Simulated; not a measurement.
# Molecular dynamics of H12N2Si2

The input (input.yaml):

```yaml
crystal:
  periodic: [false, false, false]
  atoms:
    - { symbol: Si, position_ang: [-0.6407, -0.6201, -0.9304] }
    - { symbol: H, position_ang: [0.9343, -0.818, 0.0698] }
    - { symbol: H, position_ang: [-2.055, -0.4257, -1.4373] }
    - { symbol: H, position_ang: [-0.6918, -2.0854, -0.8452] }
    - { symbol: Si, position_ang: [0.5203, 0.794, -2.3289] }
    - { symbol: H, position_ang: [-0.253, 0.0701, 1.8] }
    - { symbol: "N", position_ang: [-1.2657, 0.1901, 0.9276] }
    - { symbol: H, position_ang: [1.1919, -0.6489, 1.004] }
    - { symbol: "N", position_ang: [0.9664, -0.2362, 2.2632] }
    - { symbol: H, position_ang: [0.7865, 0.0941, -3.5904] }
    - { symbol: H, position_ang: [1.8213, 1.2495, -1.827] }
    - { symbol: H, position_ang: [-0.2073, 2.0146, -2.7002] }
    - { symbol: H, position_ang: [-2.0743, -0.3177, 1.2536] }
    - { symbol: H, position_ang: [-1.5257, 1.1592, 0.8179] }
    - { symbol: H, position_ang: [0.981, -0.9731, 2.9511] }
    - { symbol: H, position_ang: [1.512, 0.5534, 2.5724] }
magnetization:
  spin_polarized: true
basis:
  gaussian: { orbitals: STO-3G }
hamiltonian:
  xc: hf
md:
  timestep: 0.5
  n_steps: 150
  ensemble: nve
  temperature: 300.0
  initial_velocities: maxwell_boltzmann
  seed: 842009
```

Run as:

```bash
$ dft run input.yaml --threads 1 --pin off --max-ram 2048MiB --backend cpu --events-out ev --progress --plain --runs-dir out
```

It starts from a rough guess of a transition structure, not a stationary point.

Output, in part (one step line in 6, the closing report, with atoms numbered from 0):

```
md step     0: t =     0.00 fs  T =   300.0 K  F+E_penalty+E_count = -18652.34886482 eV  E_kin = 0.542892 eV  conserved = -18651.80597282 eV  (29 SCF iters)
md step     6: t =     3.00 fs  T =   374.9 K  F+E_penalty+E_count = -18652.48771104 eV  E_kin = 0.678438 eV  conserved = -18651.80927284 eV  (28 SCF iters)
md step    12: t =     6.00 fs  T =   479.8 K  F+E_penalty+E_count = -18652.67587933 eV  E_kin = 0.868338 eV  conserved = -18651.80754135 eV  (27 SCF iters)
md step    18: t =     9.00 fs  T =   912.1 K  F+E_penalty+E_count = -18653.46170479 eV  E_kin = 1.650503 eV  conserved = -18651.81120160 eV  (25 SCF iters)
md step    24: t =    12.00 fs  T =  1480.1 K  F+E_penalty+E_count = -18654.49439504 eV  E_kin = 2.678497 eV  conserved = -18651.81589840 eV  (25 SCF iters)
md step    30: t =    15.00 fs  T =  1615.7 K  F+E_penalty+E_count = -18654.73225555 eV  E_kin = 2.923921 eV  conserved = -18651.80833446 eV  (25 SCF iters)
md step    36: t =    18.00 fs  T =  1811.0 K  F+E_penalty+E_count = -18655.08865227 eV  E_kin = 3.277261 eV  conserved = -18651.81139082 eV  (24 SCF iters)
md step    42: t =    21.00 fs  T =  1696.3 K  F+E_penalty+E_count = -18654.88323304 eV  E_kin = 3.069666 eV  conserved = -18651.81356697 eV  (25 SCF iters)
md step    48: t =    24.00 fs  T =  1659.4 K  F+E_penalty+E_count = -18654.81222870 eV  E_kin = 3.002987 eV  conserved = -18651.80924165 eV  (25 SCF iters)
md step    54: t =    27.00 fs  T =  2009.6 K  F+E_penalty+E_count = -18655.44415560 eV  E_kin = 3.636729 eV  conserved = -18651.80742684 eV  (25 SCF iters)
md step    60: t =    30.00 fs  T =  2121.2 K  F+E_penalty+E_count = -18655.64875239 eV  E_kin = 3.838537 eV  conserved = -18651.81021509 eV  (24 SCF iters)
md step    66: t =    33.00 fs  T =  2160.1 K  F+E_penalty+E_count = -18655.72445504 eV  E_kin = 3.908975 eV  conserved = -18651.81548045 eV  (25 SCF iters)
md step    72: t =    36.00 fs  T =  1972.5 K  F+E_penalty+E_count = -18655.38109548 eV  E_kin = 3.569512 eV  conserved = -18651.81158353 eV  (25 SCF iters)
md step    78: t =    39.00 fs  T =  1758.8 K  F+E_penalty+E_count = -18654.99009794 eV  E_kin = 3.182740 eV  conserved = -18651.80735781 eV  (26 SCF iters)
md step    84: t =    42.00 fs  T =  1962.2 K  F+E_penalty+E_count = -18655.36496169 eV  E_kin = 3.550953 eV  conserved = -18651.81400837 eV  (26 SCF iters)
md step    90: t =    45.00 fs  T =  2083.1 K  F+E_penalty+E_count = -18655.58411807 eV  E_kin = 3.769596 eV  conserved = -18651.81452240 eV  (27 SCF iters)
md step    96: t =    48.00 fs  T =  2041.0 K  F+E_penalty+E_count = -18655.50128764 eV  E_kin = 3.693482 eV  conserved = -18651.80780607 eV  (26 SCF iters)
md step   102: t =    51.00 fs  T =  2340.5 K  F+E_penalty+E_count = -18656.04918487 eV  E_kin = 4.235445 eV  conserved = -18651.81373981 eV  (25 SCF iters)
md step   108: t =    54.00 fs  T =  2192.2 K  F+E_penalty+E_count = -18655.77875104 eV  E_kin = 3.967148 eV  conserved = -18651.81160286 eV  (24 SCF iters)
md step   114: t =    57.00 fs  T =  2022.1 K  F+E_penalty+E_count = -18655.47066519 eV  E_kin = 3.659228 eV  conserved = -18651.81143681 eV  (25 SCF iters)
md step   120: t =    60.00 fs  T =  1868.1 K  F+E_penalty+E_count = -18655.18990390 eV  E_kin = 3.380603 eV  conserved = -18651.80930053 eV  (24 SCF iters)
md step   126: t =    63.00 fs  T =  1912.1 K  F+E_penalty+E_count = -18655.26956998 eV  E_kin = 3.460196 eV  conserved = -18651.80937439 eV  (23 SCF iters)
md step   132: t =    66.00 fs  T =  2098.9 K  F+E_penalty+E_count = -18655.61032573 eV  E_kin = 3.798325 eV  conserved = -18651.81200033 eV  (25 SCF iters)
md step   138: t =    69.00 fs  T =  2131.2 K  F+E_penalty+E_count = -18655.66975154 eV  E_kin = 3.856662 eV  conserved = -18651.81308946 eV  (25 SCF iters)
md step   144: t =    72.00 fs  T =  1901.2 K  F+E_penalty+E_count = -18655.24722011 eV  E_kin = 3.440452 eV  conserved = -18651.80676788 eV  (25 SCF iters)
md step   150: t =    75.00 fs  T =  2016.5 K  F+E_penalty+E_count = -18655.46104719 eV  E_kin = 3.649223 eV  conserved = -18651.81182416 eV  (45 SCF iters)
Total energy: -18655.46104719 eV, -685.5755483584 hartree
Atom 0 at    -1.215553    -0.574661    -1.249559 Å, force    -0.435400     3.054533     1.329819 eV/Å
Atom 1 at     8.280630    -2.360873    -2.307375 Å, force    -0.054759    -0.168304    -0.290919 eV/Å
Atom 2 at    -2.274797    -0.497590    -2.310841 Å, force     0.704085    -0.022536     1.945380 eV/Å
Atom 3 at    -1.021902    -1.956967    -1.007936 Å, force     0.252781    -0.142909     0.172632 eV/Å
Atom 4 at     0.451476     0.730264    -2.136861 Å, force    -1.970222    -1.726343     0.482616 eV/Å
Atom 5 at     1.683944     0.259666     2.434906 Å, force    -0.157391     0.057922     0.691044 eV/Å
Atom 6 at    -1.426029     0.277084     0.405805 Å, force     0.656399    -2.027600    -4.011966 eV/Å
Atom 7 at     8.164965    -2.715989    -2.921141 Å, force     0.054735     0.168322     0.290948 eV/Å
Atom 8 at     1.314774     0.010612     3.389296 Å, force    -1.947418    -2.470397    -1.513582 eV/Å
Atom 9 at     1.174214     0.021544    -3.091916 Å, force     0.953808    -0.350050    -0.465202 eV/Å
Atom 10 at     1.196830     1.302907    -1.114749 Å, force     0.929328     0.406994     0.525997 eV/Å
Atom 11 at    -0.248864     1.717296    -2.822538 Å, force    -0.252907     0.962702    -0.453832 eV/Å
Atom 12 at    -1.823006    -0.158226     1.213292 Å, force    -0.656203    -0.332313     0.582308 eV/Å
Atom 13 at    -1.301753     1.274047     0.514174 Å, force    -0.177343     0.169693    -0.093478 eV/Å
Atom 14 at     1.668295    -1.014044     3.472215 Å, force    -0.912227     2.136463    -0.008603 eV/Å
Atom 15 at     0.242478    -0.128233     3.155160 Å, force     3.012734     0.283823     0.816838 eV/Å
Dipole moment:    -0.095358    -0.268802    -0.332710 e Å
```

All steps were run. The conserved energy stayed within 0.71 meV per atom of its start (net change -0.37 meV per atom), so the integration is sound. The system heated up, since it started high on the potential surface and ran downhill. A run of 0.075 ps of so small a system gives no equilibrium averages. The orbitals stay closed-shell, which can raise the energy where a bond breaks towards radicals; this wasn't checked here. Limits of this set-up: minimal basis.

The step under study would form Si1–N7, H6–N9, H2–H8 and break Si1–H2, H6–N7, H8–N9. These pairs go: Si1–N7 2.12 → 1.87 Å, H6–N9 1.34 → 1.05 Å, H2–H8 0.98 → 0.72 Å, Si1–H2 1.88 → 9.72 Å, H6–N7 1.34 → 3.71 Å, H8–N9 1.34 → 9.70 Å. In the last frame they stand as after the step (other bonds may differ from the relaxed reactants and products). It ends as H2 + H3N + H7NSi2. Pairs count as bonded within 1.25 times the sum of covalent radii (0.12 Å more for H–H).

Last frame:

```xyz
16
Properties=species:S:1:pos:R:3
Si -1.216 -0.575 -1.250
H 8.281 -2.361 -2.307
H -2.275 -0.498 -2.311
H -1.022 -1.957 -1.008
Si 0.452 0.730 -2.137
H 1.684 0.260 2.435
N -1.426 0.277 0.406
H 8.165 -2.716 -2.921
N 1.315 0.011 3.389
H 1.174 0.021 -3.092
H 1.197 1.303 -1.115
H -0.249 1.717 -2.822
H -1.823 -0.158 1.213
H -1.302 1.274 0.514
H 1.668 -1.014 3.472
H 0.242 -0.128 3.155
```

Run time: 12 min on 1 thread of Intel(R) Xeon(R) Processor @ 2.50GHz (Skylake/Cascade Lake), with other jobs on the host, peak memory 0.11 GiB.
